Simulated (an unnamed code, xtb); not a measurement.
One start relaxed at several levels (xtb for GFN2-xTB, else the unnamed code in def2-TZVP; the unnamed code runs restricted): Ge(Me)4 (intended: SMILES [CH3][Ge]([CH3])([CH3])[CH3]), flat 2D drawing taken as the geometry.

```xyz
17

C     -1.4093     1.2765    -0.5811
Ge     0.0000    -0.0001     0.0001
C      1.4093    -1.2766     0.5812
C     -1.2609    -0.7921     1.3177
C      1.2609     0.7921    -1.3176
H     -2.1797     1.9745    -0.8989
H     -0.8187     1.7917    -1.3353
H     -2.1870     0.9320     0.0947
H      2.1805    -1.9752     0.8992
H      0.8185    -1.7920     1.3357
H      2.1885    -0.9314    -0.0960
H     -1.9500    -1.2250     2.0378
H     -0.5813    -1.5364     1.7202
H     -2.1091    -0.1526     1.0903
H      1.9492     1.2245    -2.0370
H      2.1088     0.1528    -1.0903
H      0.5803     1.5375    -1.7208
```
Charge 0, spin multiplicity 1.

Bonds are judged by distance (1.2 times the sum of covalent radii, 1.32 for bridging hydrogen, 1.5 where pieces are held stiffly; atoms across a flat four-ring of two O, N, S or halogen bridges, and doubly bridged s-block atoms, are not joined).

```csv
level,first stationary point,lowering from it (kcal/mol),final structure,point group,C–Ge bonds (Å),C–H bonds (Å),lowest mode (cm⁻¹),"rough cost (core-s, shared machine)"
GFN2-xTB,minimum,0.0,same bonds,Td,1.987,1.086,92,-
PBE,minimum,0.0,same bonds,Td,1.976,1.099,112,1000
PBE0,minimum,0.0,same bonds,Td,[?],[?],[?],2000
```

Question: Estimate the withheld PBE0 entries.

Answer: 
- PBE0, C–Ge bonds (Å): 1.961
- PBE0, C–H bonds (Å): 1.092
- PBE0, lowest mode (cm⁻¹): 117

The run left the plane of its flat start without a push: numerical noise or an electronic solution of lower symmetry broke it.
